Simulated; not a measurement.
Effect of the nuclear size on neutral curium, [Rn] 5f7 6d1 7s2. Calculated with a radial shooting solver on a logarithmic mesh with Libxc functionals: Dirac Kohn-Sham, relativistic LDA (MacDonald-Vosko exchange, VWN5 correlation), spin-unpolarised, spherical densities, finite nucleus; open shells fill j = l - 1/2 first; Fermi nuclear charge, rms radius 5.8153 fm. The rms radius is varied about that value; shifts are against it.

rms radius (fm)	total energy shift (eV)	density at nucleus (e/bohr^3)	1s1/2 shift (meV)	2s1/2 shift (meV)	6s1/2 shift (meV)	6p1/2 shift (meV)	7s1/2 shift (meV)	6d3/2 shift (meV)	7p1/2 (empty) shift (meV)
4.7976	-171	9.597e+06	-65100	-11400	-37.1	0.745	-2.39	2.42	0.998
5.4431	-64.1	8.869e+06	-24300	-4280	-13.9	0.276	-0.894	0.905	0.373
5.8153	0	8.51e+06	0.000	0.000	0.000	0.000	0.000	0.000	0.000
6.1177	53.3	8.244e+06	20200	3550	11.5	-0.226	0.742	-0.752	-0.310
6.9202	199	7.63e+06	75700	13300	43.1	-0.835	2.77	-2.81	-1.16

Slopes of the eigenvalues against <r^2> in GHz/fm^2, as finite differences over the two radii next to the reference (eigenvalue slopes, not the field-shift constants of lines): 1s1/2 1380000, 2s1/2 243000, 6s1/2 788, 6p1/2 -15.6, 7s1/2 50.7, 6d3/2 -51.4, 7p1/2 (empty) -21.2.

Time and hardware: 5 timed runs behind this took 0.23 to 0.24 s of wall time each (median 0.24 s), on one thread (processor not recorded).
